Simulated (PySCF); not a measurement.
## Polarisability and C₆ of Rn²⁺ (radon, charge +2)

[Xe] 4f14 5d10 6s2 6p4, high-spin 3P determinant. All numbers are calculated (PySCF 2.14, a scalar-relativistic core potential, in aug-cc-pwCVTZ-PP with ECP60MDF (8s7p6d4f1g, 96 functions)). Coupled (time-dependent) response in atomic units; α is the mean over directions.

| method | mean α (bohr³) | α xx, yy, zz | C₆ (like pair) | S(−4) |
| --- | --- | --- | --- | --- |
| UHF | 15.22 | 14.94, 15.76, 14.94 | 130.4 | 34.48 |
| PBE | 15.50 | 15.11, 16.28, 15.11 | 132.8 | 37.14 |
| PBE0 | 15.31 | 14.95, 16.02, 14.95 | 131.0 | 35.63 |

S(−4) is the Cauchy moment in α(ω) = α(0) + S(−4) ω² + …

Spin-orbit coupling is absent.

α(iu) at PBE0:

```csv
u (hartree),α(iu) (bohr³)
0,15.31
0.0500,15.22
0.100,14.96
0.200,14.02
0.300,12.74
0.500,9.998
0.750,7.285
1.00,5.478
1.50,3.470
2.00,2.452
3.00,1.453
5.00,0.6906
```

For an ion, C₆ is the dispersion term alone; charge-induced terms of lower order in 1/R come first.

The components differ because the open shell of this determinant is not spherical; for a pure term their mean is the scalar polarisability.

Energies and moments cover only the electrons outside the core potential. Spin-orbit coupling is strong in this species (close to jj coupling), so the high-spin LS determinant is a model state, not a physical level.
